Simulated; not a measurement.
Question: The mean radii <r> (bohr) of the occupied orbitals of an atom or ion are listed with their occupations. Method: scalar-relativistic Kohn-Sham, SCAN, spin-polarised, spherical densities, finite nucleus; meta-GGA in the generalised Kohn-Sham scheme; Fermi nuclear charge, rms radius of each element as measured or else 0.836 A^(1/3) + 0.57 fm; computed with a radial shooting solver on a logarithmic mesh with Libxc functionals.

orbital  occ.      <r>
1s up       1  0.01301
1s down     1  0.01301
2s up       1  0.05425
2s down     1  0.05422
2p up       3  0.05089
2p down     3  0.05085
3s up       1   0.1343
3s down     1   0.1344
3p up       3   0.1368
3p down     3   0.1370
3d up       2   0.1227

Name the element and its charge. Open shells, if any, are filled with parallel spins first.

Answer: Z = 95, americium, charge +75: Am75+ in [Ar] 3d2. The 1s radius gives Z: for a bare nucleus <r> = (2 gamma + 1)/(2Z) with gamma = sqrt(1 - (Z/c)^2), 0.01285 bohr for Z = 95, and screening makes it slightly larger (0.01301 here). The occupations add up to 20, and the charge is Z minus that.

The run behind this took 0.11 s of wall time on one thread (processor not recorded).
